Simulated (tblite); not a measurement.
Species: C7H12N (doublet state).
Atom-mapped SMILES: `[CH2:1]=[C:2]1[CH2:3][CH2:4][CH2:5][CH2:6][C@H:7]1[NH:8]` (hydrogens: H9, H10 on C1; H11, H12 on C3; H13, H14 on C4; H15, H16 on C5; H17, H18 on C6; H19 on C7; H20 on N8)

Structure optimised with GFN2-xTB, isolated species. This method treats the open shell by occupation alone, without spin polarisation.

Q: List the bond lengths, angles and torsions at this level.

A: 
```tsv
bond	length (Å)	order
C1=C2	1.321	double
C2–C3	1.498	single
C3–C4	1.530	single
C4–C5	1.524	single
C5–C6	1.524	single
C6–C7	1.541	single
C7–N8	1.393	single
C2–C7	1.541	single
C1–H9	1.076	single
C1–H10	1.078	single
C3–H11	1.092	single
C3–H12	1.094	single
C4–H13	1.093	single
C4–H14	1.092	single
C5–H15	1.092	single
C5–H16	1.094	single
C6–H17	1.092	single
C6–H18	1.093	single
C7–H19	1.100	single
N8–H20	1.018	single
```

Orders are formal, as drawn. A selection of angles:
```tsv
angle	degrees
C1–C2–C3	124.2
C1–C2–C7	121.2
C3–C2–C7	114.6
C2–C3–C4	111.2
C3–C4–C5	110.1
C4–C5–C6	110.1
C5–C6–C7	112.5
C6–C7–N8	118.0
C2–C7–C6	109.0
C2–C7–N8	105.6
H20–N8–C7	112.0
```

Dihedral angles: C1–C2–C3–C4 -127° (anticlinal); C2–C3–C4–C5 -57° (synclinal); C3–C4–C5–C6 59° (synclinal); C4–C5–C6–C7 -58° (synclinal); C5–C6–C7–N8 -68° (synclinal); C1–C2–C7–C6 130° (anticlinal); H20–N8–C7–C6 29° (synperiplanar).

The 6-membered ring C2–C3–C4–C5–C6–C7 has internal angles of 109.0° to 114.6° (sum 667°, against 720° for a flat polygon); it is puckered, 0.23 Å rms from its mean plane, widest ring torsion 59°. The C–C distances run from 1.321 Å (C1=C2, drawn double) to 1.541 Å (C6–C7, drawn single), a spread of 0.220 Å. C2 (carbon bonded to 3 C) is planar (angles 124.2°, 121.2° and 114.6°, sum 360.0°, 0.01 Å off the plane of its three neighbours). Of the pairs four or more bonds apart, H16···H20 is among the closest relative to their van der Waals radii: 2.20 Å, 92 % of the sum of Bondi's values. C1 (carbon bonded to C and 2 H) is planar (angles 122.5°, 121.1° and 116.4°, sum 360.0°, 0.00 Å off the plane of its three neighbours).

Point group: C1 (no symmetry element, even within 0.4 Å). Its GFN2-xTB frequencies are all real (lowest 76 cm⁻¹). Torsions: C6–C7–N8–H 29°, C1–C2–C3–C4 -127°, C2–C3–C4–C5 -57°, C3–C4–C5–C6 59°, C4–C5–C6–C7 -58°.

One conformer stands for the species.

These are computed values.

Wall-clock times with 20 atoms in the input: GFN2-xTB harmonic vibrations run, 0.39 s; GFN2-xTB geometry optimisation, 0.61 s. They ran on one thread of AMD EPYC 9R45. The times give a sense of scale, and aren't a controlled comparison. The hosts were shared with other jobs.
